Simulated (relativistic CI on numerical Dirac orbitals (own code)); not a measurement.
# Cm55+: q coefficients and field-shift factors

Method of calculation: Dirac-Coulomb-Breit CI, KLI orbitals optimised for each configuration, derivatives by finite differences, unscaled Slater integrals, QED left out (own radial code, finite nucleus).

Configuration list (outside the closed core [Ar] 3d10): 4s2 4p6 4d5, 4s2 4p6 4d4 4f, 4s2 4p4 4d7, 4s 4p6 4d6, 4p6 4d7, 4s2 4p6 4d4 5s, 4s2 4p6 4d3 5s2, 4p6 4d5 5s2. Levels of other configurations are missing.

With x = (α/α₀)² − 1 an excitation energy changes as ω = ω₀ + qx; K = 2q/ω₀ is the relative enhancement. Terms are leading LS components, so labels can repeat. The field-shift factor is F = δν/δ⟨r²⟩ for the transition from the lowest level.

Lowest level 4s2 4p6 4d5 2D_5/2.

```tsv
Level	ω₀ (cm⁻¹)	q (cm⁻¹)	F (GHz/fm²)
4s2 4p6 4d5 6S_5/2	513081	596400	57.4
4s2 4p6 4d5 4G_7/2	568615	591400	57.3
4s2 4p6 4d5 4D_3/2	573958	595100	55.6
4s2 4p6 4d5 2H_11/2	581882	587100	60
4s2 4p6 4d5 2G_9/2	605138	592700	58.6
4s2 4p6 4d5 2D_5/2	620953	597300	57.4
4s2 4p6 4d5 2S_1/2	640545	609400	55.9
4s2 4p6 4d5 2F_7/2	640581	594400	56.5
4s2 4p6 4d5 2D_3/2	723864	609800	60.8
4s2 4p6 4d5 6S_5/2	1071940	1.188e+06	112
4s2 4p6 4d5 4D_7/2	1118174	1.189e+06	112
4s2 4p6 4d5 4G_11/2	1126945	1.184e+06	116
4s2 4p6 4d5 4G_9/2	1132756	1.186e+06	113
```

At this charge energies of transitions that change n are usually good to better than 1 %, and those within a shell (Δn = 0) to a few per cent.

Problem. Which transition from the lowest level has the largest |K|?

Solution. 4s2 4p6 4d5 6S_5/2 at 513081 cm⁻¹, K = 2.32.
